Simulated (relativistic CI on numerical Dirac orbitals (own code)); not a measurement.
# Forbidden transitions in Th LVII

Method of calculation: Dirac-Coulomb-Breit CI, KLI orbitals optimised for each configuration, model QED (radiative potential, 1s self-energy scaled to tabulated hydrogen-like ionisation energies), unscaled Slater integrals (own radial code, finite nucleus).

Configuration list (outside the closed core [Ar] 3d10): 4s2 4p4, 4s 4p5, 4s2 4p3 4d, 4p6, 4s2 4p3 4f, 4s 4p4 4d, 4s 4p4 4f, 4s2 4p2 4d 4f, 4p5 4d, 4s 4p3 4d2, 4p5 4f, 4p4 4d2, 4p3 4d3, 4p3 4d2 4f. Double excitations out of closed p, d and f shells are left out; levels of such configurations are missing from the list, as are those of other unlisted configurations, and high levels can miss mixing partners.

| λ vac (nm) | Lower | Upper | Type | A (s⁻¹) | E lower (10³ cm⁻¹) | E upper (10³ cm⁻¹) |
| --- | --- | --- | --- | --- | --- | --- |
| 1.9809 | 4s2 4p3 4d 3F°_4 [7] | 4s 4p3 4d2 5G°_6 [138] | E2 | 5.30e+08 | 2164.9 | 7213.1 |
| 1.9859 | 4s2 4p3 4d 3F°_3 [6] | 4s 4p3 4d2 3F°_4 [125] | E2 | 6.74e+08 | 1740.1 | 6775.7 |
| 4.3369 | 4s2 4p3 4d 3F°_4 [7] | 4s2 4p3 4d 1F°_3 [41] | M1 | 7.91e+07 | 2164.9 | 4470.8 |
| 4.4052 | 4s2 4p3 4d 3D°_3 [29] | 4s2 4p3 4d 3F°_4 [104] | M1 | 3.35e+07 | 4260.8 | 6530.8 |
| 4.4123 | 4s2 4p3 4d 5D°_4 [30] | 4s2 4p3 4d 3F°_4 [104] | M1 | 1.27e+08 | 4264.4 | 6530.8 |
| 4.4256 | 4s2 4p4 3P_1 [8] | 4s2 4p4 3P_0 [38] | M1 | 3.77e+08 | 2170.2 | 4429.8 |
| 4.5093 | 4s2 4p4 3P_2 [1] | 4s2 4p4 1D_2 [10] | E2 | 1.65e+07 | 0.0 | 2217.6 |
| 4.5093 | 4s2 4p4 3P_2 [1] | 4s2 4p4 1D_2 [10] | M1 | 8.99e+07 | 0.0 | 2217.6 |
| 4.5206 | 4s2 4p4 1D_2 [10] | 4s2 4p4 3P_0 [38] | E2 | 4.95e+07 | 2217.6 | 4429.8 |
| 4.5378 | 4s2 4p3 4d 3F°_4 [31] | 4s2 4p3 4d 3F°_4 [104] | M1 | 2.17e+07 | 4327.1 | 6530.8 |
| 4.5432 | 4s2 4p3 4d 3D°_2 [3] | 4s2 4p3 4d 3G°_4 [19] | E2 | 4.76e+06 | 1694.8 | 3895.9 |
| 4.5784 | 4s2 4p3 4d 3G°_5 [33] | 4s2 4p3 4d 3F°_4 [104] | E2 | 1.33e+07 | 4346.7 | 6530.8 |
| 4.5784 | 4s2 4p3 4d 3G°_5 [33] | 4s2 4p3 4d 3F°_4 [104] | M1 | 3.72e+07 | 4346.7 | 6530.8 |
| 4.5835 | 4s2 4p3 4d 3F°_4 [7] | 4s2 4p3 4d 3G°_5 [33] | E2 | 9.72e+06 | 2164.9 | 4346.7 |
| 4.5835 | 4s2 4p3 4d 3F°_4 [7] | 4s2 4p3 4d 3G°_5 [33] | M1 | 2.86e+07 | 2164.9 | 4346.7 |
| 4.6079 | 4s2 4p4 3P_2 [1] | 4s2 4p4 3P_1 [8] | E2 | 1.11e+07 | 0.0 | 2170.2 |
| 4.6079 | 4s2 4p4 3P_2 [1] | 4s2 4p4 3P_1 [8] | M1 | 1.47e+08 | 0.0 | 2170.2 |
| 4.6251 | 4s2 4p3 4d 3F°_4 [7] | 4s2 4p3 4d 3F°_4 [31] | E2 | 6.43e+06 | 2164.9 | 4327.1 |
| 4.6251 | 4s2 4p3 4d 3F°_4 [7] | 4s2 4p3 4d 3F°_4 [31] | M1 | 1.99e+07 | 2164.9 | 4327.1 |
| 4.6387 | 4s2 4p3 4d 3F°_3 [6] | 4s2 4p3 4d 3G°_4 [19] | E2 | 1.03e+07 | 1740.1 | 3895.9 |
| 4.6387 | 4s2 4p3 4d 3F°_3 [6] | 4s2 4p3 4d 3G°_4 [19] | M1 | 2.75e+07 | 1740.1 | 3895.9 |
| 4.7241 | 4s2 4p3 4d 3D°_2 [9] | 4s2 4p3 4d 3F°_4 [31] | E2 | 6.14e+06 | 2210.3 | 4327.1 |
| 4.7403 | 4s2 4p4 1S_0 [2] | 4s2 4p4 1D_2 [10] | E2 | 3.77e+06 | 108.1 | 2217.6 |
| 4.7631 | 4s2 4p3 4d 3F°_4 [7] | 4s2 4p3 4d 5D°_4 [30] | M1 | 1.12e+08 | 2164.9 | 4264.4 |
| 4.8494 | 4s2 4p4 1S_0 [2] | 4s2 4p4 3P_1 [8] | M1 | 5.24e+07 | 108.1 | 2170.2 |
| 4.8542 | 4s2 4p3 4d 1F°_3 [41] | 4s2 4p3 4d 3F°_4 [104] | M1 | 1.20e+07 | 4470.8 | 6530.8 |
| 4.9529 | 4s2 4p3 4d 3D°_3 [11] | 4s2 4p3 4d 3G°_5 [33] | E2 | 3.63e+06 | 2327.6 | 4346.7 |
| 5.0014 | 4s2 4p3 4d 3D°_3 [11] | 4s2 4p3 4d 3F°_4 [31] | M1 | 1.17e+07 | 2327.6 | 4327.1 |
| 5.1152 | 4s2 4p3 4d 1F°_3 [44] | 4s2 4p3 4d 3F°_4 [104] | M1 | 4.18e+07 | 4575.9 | 6530.8 |
| 5.1632 | 4s2 4p3 4d 3D°_3 [11] | 4s2 4p3 4d 5D°_4 [30] | M1 | 4.82e+07 | 2327.6 | 4264.4 |

Terms are leading LS components. Brackets give the number of a level in order of energy, since labels repeat. The list gives strong lines, with weight on those to low levels, among the lowest 200 of 2773 levels, so that lines to higher ones, which can be the strongest, are missing. Levels whose partners in the same complex of configurations lie outside the list can be far off, and so can their lines. Rates are taken at the computed energies, electric ones in the length gauge.

At this charge energies of transitions that change n are usually good to better than 1 %, and those within a shell (Δn = 0) to a few per cent.

LS names give the leading component of a level, which can be under half, so a name can repeat, a term be missing and a line seem to break the LS rules.

Cost: the calculation behind this needed 2.4 s (wall time) on one thread of Arm Neoverse V2. The host was shared, so the time is rough.
